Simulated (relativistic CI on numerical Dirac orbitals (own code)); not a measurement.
**Magnetism of Cf²⁺, 5f10, in a crystal field**

Calculated by Dirac-Coulomb-Breit CI, orbitals from a KLI potential per configuration, QED by a radiative potential, valence Slater integrals scaled by 0.75, one configuration in a parametric crystal field (own radial code).

Field parameters in Wybourne normalisation; cubic f-shell fields have B⁴₄ = √(5/14) B⁴₀ and B⁶₄ = −√(7/2) B⁶₀. The field is a parameter set, without covalency.

S is read from ⟨S²⟩ = S(S + 1).

Powder χT (cm³ K mol⁻¹) by Van Vleck's formula, with temperature-independent terms:

| Field | 2 K | 5 K | 10 K | 20 K | 50 K | 100 K | 200 K | 300 K |
| --- | --- | --- | --- | --- | --- | --- | --- | --- |
| C2v, B20 = 580, B22 = 270, B40 = -980, B42 = 170, B44 = 450, B60 = -410, B62 = -50, B64 = -660, B66 = 300 cm⁻¹ | 2.13 | 4.97 | 7.66 | 9.8 | 11.7 | 12.6 | 13.1 | 13.2 |
| C2v, B20 = 1000, B22 = -290, B40 = 600, B42 = 550, B44 = 930, B60 = -1030, B62 = 440, B64 = 440, B66 = 770 cm⁻¹ | 1.36 | 3.4 | 6.27 | 9.03 | 11 | 12.1 | 12.8 | 13.1 |
| D3d, B20 = 2810, B40 = 260, B43 = -2950, B60 = 240, B63 = -350, B66 = -490 cm⁻¹ | 10 | 10.1 | 10.3 | 10.7 | 11.6 | 12.3 | 12.9 | 13.1 |
| D3d, B20 = 3440, B40 = 1210, B43 = -2020, B60 = 1120, B63 = 140, B66 = -1030 cm⁻¹ | 11.7 | 11.7 | 11.7 | 11.8 | 12 | 12.3 | 12.7 | 13 |
| Oh, B40 = 2270, B60 = 600 cm⁻¹ | 1.36 | 3.4 | 6.38 | 9.32 | 11.1 | 11.9 | 12.7 | 13 |
| Oh, B40 = 3920, B60 = 260 cm⁻¹ | 4.78 | 8.96 | 10.8 | 11.6 | 12 | 12.4 | 12.8 | 13 |

For Oh, B40 = 2270, B60 = 600 cm⁻¹: what effective moment follows at 300 K?

μ_eff = √(8χT) = 10.19 μB. The LS value g√(J(J + 1)) of the free ion's 5I_8 level is 10.61 μB. The level holds only 75 % of that term, so intermediate coupling accounts for much of any difference.
